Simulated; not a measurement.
Q: Valence configurations of the polonium ion Po+. Method: non-relativistic Kohn-Sham, r2SCAN, spin-polarised, spherical densities, point nucleus; open shells are filled with parallel spins first (spin-orbit coupling, left out, can overturn this in heavy ions); meta-GGA in the generalised Kohn-Sham scheme; relativity is left out, which matters for an element this heavy; computed with a radial shooting solver on a logarithmic mesh with Libxc functionals. Order these by energy: [Xe] 4f14 5d9 6s2 6p4; [Xe] 4f14 5d10 6p5; [Xe] 4f14 5d9 6s1 6p5; [Xe] 4f14 5d8 6s1 6p6; [Xe] 4f14 5d10 6s1.5 6p3.5; [Hg] 6p3; [Xe] 4f12 5d10 6s2 6p5; [Xe] 4f13 5d10 6s2 6p4; [Xe] 4f14 5d10 6s1 6p4; [Xe] 4f13.5 5d10 6s2 6p3.5.

A: From the lowest, in eV above it: [Hg] 6p3 0.000; [Xe] 4f14 5d10 6s1.5 6p3.5 4.106; [Xe] 4f14 5d10 6s1 6p4 8.116; [Xe] 4f14 5d10 6p5 18.446; [Xe] 4f14 5d9 6s2 6p4 36.679; [Xe] 4f14 5d9 6s1 6p5 45.273; [Xe] 4f14 5d8 6s1 6p6 85.061; [Xe] 4f13.5 5d10 6s2 6p3.5 99.766; [Xe] 4f13 5d10 6s2 6p4 204.31; [Xe] 4f12 5d10 6s2 6p5 428.17. NIST lists [Hg] 6p3 as the ground configuration; this level of theory agrees among the configurations tried. The energies are those of spherical high-spin densities, not of single terms. Relativity is left out, which favours d and f over s occupation in heavy atoms.

Timing: 10 timed runs behind this took 0.26 to 0.29 s of wall time each (median 0.27 s), on one thread (processor not recorded).
